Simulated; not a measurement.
CH5F2InS, singlet, at a GFN2-xTB geometry (such geometries of metal compounds can be far from the true shape) (core potentials on In); R2SCAN/def2-TZVPD.

Here is a job for the program.
Input:
```yaml
crystal:
  periodic: [false, false, false]
  atoms:
    - {symbol: In, position_ang: [0.25174421, 0.36395063, -0.02665543]}
    - {symbol: F, position_ang: [1.60444144, -1.08756819, -0.32822750]}
    - {symbol: F, position_ang: [-0.25303299, 0.34659501, 1.91570922]}
    - {symbol: C, position_ang: [0.18483515, 2.21212998, -1.24027124]}
    - {symbol: H, position_ang: [-0.15677159, 3.00745883, -0.58902922]}
    - {symbol: H, position_ang: [-0.50539773, 2.04555591, -2.05799306]}
    - {symbol: H, position_ang: [1.18841982, 2.39511759, -1.60666526]}
    - {symbol: S, position_ang: [-1.51491619, -1.73823896, -0.14491668]}
    - {symbol: H, position_ang: [-0.39769086, -2.46174216, -0.14717266]}
    - {symbol: H, position_ang: [-1.49705349, -1.61216898, 1.17993514]}
basis:
  gaussian:
    orbitals: def2-TZVPD
hamiltonian:
  xc: r2scan
```

What does the program print? Leave out banner, timings and long lists.


```
Functional definition: r2SCAN
1547 factors; their error is unknown
mean field evaluation 1: about -22551.3066 eV, gradient 8.6e1 eV
mean field evaluation 2: about -22500.4656 eV, gradient 1.9e2 eV
mean field evaluation 4: about -22564.9262 eV, gradient 1.6e1 eV
mean field evaluation 8: about -22565.5224 eV, gradient 3.3e-1 eV
mean field evaluation 16: about -22565.4976 eV, gradient 9.1e-4 eV
mean field -22565.49759596 eV, -829.2667412078 hartree, gradient 1.4e-5 eV, S^2 0.000000; 0 other end points of the search recorded, 0 dependent functions left out
reference -22565.49761972 eV, -829.2667420809 hartree; 33, 33 occupied and 231, 231 virtual orbitals, 1547 factors
Total energy: -22565.49761972 eV, -829.2667420809 hartree
```
